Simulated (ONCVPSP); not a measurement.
## At: from the effect back to the setting (ONCV)

Base potential:

ONCVPSP 4.0.1 input, shortened (lines: element, Z, core and valence counts, functional; n l f; lmax; l rc ep ncon nbas qcut; lloc lpopt rc5 dvloc0; l nproj debl; icmod fcfact rcfact), PBEsol, scalar-relativistic:

```
  At 85.00   13    2  -116133      upf
    1    0    2.00
    2    0    2.00
    2    1    6.00
    3    0    2.00
    3    1    6.00
    3    2   10.00
    4    0    2.00
    4    1    6.00
    4    2   10.00
    4    3   14.00
    5    0    2.00
    5    1    6.00
    5    2   10.00
    6    0    2.00
    6    1    5.00
    1
    0    1.85    0.00    3    8    3.50
    1    2.25    0.00    4    8    3.90
    0    5    1.85    0.00
    0    0    1.20
    1    1    0.80
    3    4.00    1.25
```

Cutoffs, loose and tight: the cutoffs (Ha) at which the residual kinetic energy of the hardest occupied pseudo-wave falls to 1 and 0.1 mHa per electron. They do not see the model core or the augmentation charge, which bear on the density cutoff. Test errors are all-electron minus pseudo excitation energies from the reference, over the configurations 6s2 6p4; 6s2 6p3; 6s2 6p2; 6s1 6p6; variants that change the core or the reference have their own tests.

Only the qcut of the p channel is moved:

```
qcut of the p channel (1/bohr)  cutoff, loose  cutoff, tight  bound ghosts  largest test error (meV)  median size of the test errors
                           2.3          22 Ha          59 Ha          none                       -97                        19.3 meV
                           3.2          21 Ha          59 Ha          none                       -93                        21.3 meV
                             4          21 Ha          59 Ha          none                       -88                        24.8 meV
                           4.3          21 Ha          59 Ha          none                       -84                        25.7 meV
                           5.6          21 Ha          59 Ha          none                       -82                        28.1 meV
```

Question: One more run gave cutoff, loose: 21 Ha; cutoff, tight: 59 Ha; bound ghosts: none; largest test error (meV): -82; median size of the test errors: 27.7 meV. Which value of the qcut of the p channel was used?

Answer: 5.1 1/bohr. The median size of the test errors moves one way along this sweep, from 19.3 meV at 2.3 to 28.1 meV at 5.6 1/bohr, which places the run between 4.3 and 5.6 1/bohr.

Cost: 7 timed runs behind this took 2.6 to 2.7 s of wall time each (median 2.7 s), on one thread (processor not recorded).
